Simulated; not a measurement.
Reaction (redistribution): `F[SiH]1[SiH2]S1` + `CO[SiH](O)Cl` → `Cl[SiH]1[SiH2]S1` + `CO[SiH](O)F`

Isolated molecules relaxed with PBE0-D4/def2-TZVP; ΔE leaves out vibrations. CCSD(T)/CBS adds triple-zeta CCSD(T) − MP2 to the extrapolated MP2 energy (def2 sets, frozen cores). DFT in def2-TZVPP. One conformer a species, not always the lowest.

| level | ΔE (kcal/mol) |
| --- | --- |
| ωB97M-V | -3.4 |
| PBE | -3.3 |
| PBE0 | -3.8 |
| CCSD(T)/def2-TZVPP | -4.1 |

(1) What does CCSD(T)/CBS give? (An estimate is asked.)

Largest T1 diagnostic among the species: 0.014.

## Answers

(1) Computed: -4.0 kcal/mol. The listed levels differ from it by 0.6, 0.7, 0.2, -0.1 kcal/mol.

CCSD(T)/CBS has its own doubt, a few kJ/mol and more with outer-core shells, so smaller differences from it don't rank the levels.

Wall-clock times of runs on species here: PBE0-D4/def2-TZVP vibrational analysis (3 runs), 83 s to 3.6 min each. They ran on 2 to 4 threads of Arm Neoverse N1 or Arm Neoverse V2 (where recorded). Some shared hosts; development build.
